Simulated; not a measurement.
Polarisabilities and homonuclear dispersion coefficients (atomic units). Calculated with a radial shooting solver on a logarithmic mesh with Libxc functionals: scalar-relativistic Kohn-Sham, LDA (Slater exchange, Perdew-Wang correlation), spin-polarised, spherical densities, finite nucleus; open shells are filled with parallel spins first (spin-orbit coupling, left out, can overturn this in heavy ions); Fermi nuclear charge, rms radius of each element as measured or else 0.836 A^(1/3) + 0.57 fm. Response by self-consistent Sternheimer equations with the Hartree and adiabatic LDA kernel, the relativistic mass of each level held fixed and spin-orbit coupling left out. For heavy and open-shell atoms this level of theory can miss by tens of per cent. "Uncoupled" leaves out the induced potential. Quadrupole and octupole values are given only where no p, d or f shell is open.

species      configuration  alpha1 (bohr^3)  alpha1, uncoupled  alpha2 (bohr^5)  alpha3 (bohr^7)     C6      C8  recommended alpha1
Ca                [Ar] 4s2            146.5              271.8             3204            70860   1953  215900         160.8 +/- 4
N             [He] 2s2 2p3            8.191              10.18                -                -  28.01       -         7.4 +/- 0.2
F             [He] 2s2 2p5            4.212              4.898                -                -  11.37       -       3.74 +/- 0.08
Ba                [Xe] 6s2            238.6              445.8             8224           206400   4453  681000          272 +/- 10
Fr2+              [Hg] 6p5            14.64              24.46                -                -  129.0       -                   -
Hg3+         [Xe] 4f14 5d9            5.742              9.191                -                -  33.76       -                   -
Nb            [Kr] 4d4 5s1            88.10              156.2                -                -  975.2       -            98 +/- 8
Sr                [Kr] 5s2            178.4              326.1             4482           110000   2755  348500       197.2 +/- 0.2
Db       [Rn] 5f14 6d3 7s2            75.78              155.6                -                -  969.8       -            42 +/- 4
Dy2+             [Xe] 4f10            9.250              23.29                -                -  46.05       -                   -

Recommended values: Schwerdtfeger and Nagle, table of static dipole polarisabilities (2023 update), measured or computed.

Cost: 10 timed runs behind this took 0.29 to 4.3 s of wall time each (median 2 s), on one thread (processor not recorded).
